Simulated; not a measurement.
Os2+, 74 electrons, occupied as [Xe] 4f14 5d5 6p1 (not the ground configuration). Method: scalar-relativistic Kohn-Sham, PBE, spin-polarised, spherical densities, finite nucleus; open shells are filled with parallel spins first (spin-orbit coupling, left out, can overturn this in heavy ions); Fermi nuclear charge, rms radius 5.4126 fm; computed with a radial shooting solver on a logarithmic mesh with Libxc functionals.

Local quantities along the radius. ELF = 1/(1 + alpha^2) is the electron localisation function; alpha = (tau - tau_W)/tau_unif compares the Pauli kinetic energy density with that of the uniform gas (summed over spins). tau is taken from the large components.

| r (bohr) | ELF | alpha |
|---|---|---|
| 0.00193 | 0.999 | 0.02858 |
| 0.002616 | 0.999 | 0.03391 |
| 0.003545 | 0.998 | 0.04292 |
| 0.004805 | 0.997 | 0.05896 |
| 0.006512 | 0.992 | 0.08991 |
| 0.008897 | 0.975 | 0.1585 |
| 0.01206 | 0.908 | 0.3177 |
| 0.01634 | 0.674 | 0.6952 |
| 0.02215 | 0.376 | 1.288 |
| 0.03001 | 0.374 | 1.295 |
| 0.041 | 0.632 | 0.7622 |
| 0.05557 | 0.740 | 0.5924 |
| 0.07531 | 0.532 | 0.9372 |
| 0.1021 | 0.351 | 1.359 |
| 0.1383 | 0.628 | 0.7701 |
| 0.189 | 0.677 | 0.6901 |
| 0.2561 | 0.286 | 1.579 |
| 0.3471 | 0.540 | 0.9224 |
| 0.4704 | 0.707 | 0.6431 |
| 0.6376 | 0.446 | 1.114 |
| 0.8641 | 0.380 | 1.276 |
| 1.18 | 0.642 | 0.7464 |
| 1.6 | 0.542 | 0.9190 |
| 2.168 | 0.303 | 1.516 |
| 2.939 | 0.220 | 1.885 |
| 3.983 | 0.191 | 2.056 |
| 5.441 | 0.064 | 3.822 |
| 7.374 | 0.003 | 18.81 |

On this mesh the ELF has minima near r = 0.026, 0.10, 0.26, 0.74 bohr, which separate the shells, and maxima near 0.056 (0.74), 0.16 (0.72), 0.47 (0.71), 1.2 (0.64).

Timing: the run behind this took 0.39 s of wall time on one thread of Arm Neoverse N1. The host was shared with other jobs, which can slow a run.
